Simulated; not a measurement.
Results of a calculation; reference values are marked as such.
Coulomb parameter of the 5f shell of the einsteinium ion Es2+ in the model configuration [Rn] 5f10 7s1, as a second difference U = [E(n + 1) + E(n - 1) - 2 E(n)] / (1)^2 with all orbitals relaxed. "Bare": the charge of the atom changes with n. "Screened": the 7s shell takes up the change at fixed total charge, which measures U(5f,5f) + U(7s,7s) - 2 U(5f,7s). Code: a radial shooting solver on a logarithmic mesh with Libxc functionals. Model: Dirac Kohn-Sham, LDA (Slater exchange, Perdew-Wang correlation), spin-unpolarised, spherical densities, point nucleus; open shells are shared between the two j in proportion to 2j + 1.

| case | configuration | E - E(n) (eV) |
|---|---|---|
| start | [Rn] 5f10 7s1 | 0.000 |
| bare +1 | [Rn] 5f11 7s1 | -17.991 |
| bare -1 | [Rn] 5f9 7s1 | 32.591 |
| screened +1 | [Rn] 5f11 | -5.232 |
| screened -1 | [Rn] 5f9 7s2 | 9.600 |

U(bare) = 14.599 eV, U(screened by 7s) = 4.368 eV.

Timing: 5 timed runs behind this took 0.17 to 0.22 s of wall time each (median 0.19 s), on one thread (processor not recorded).
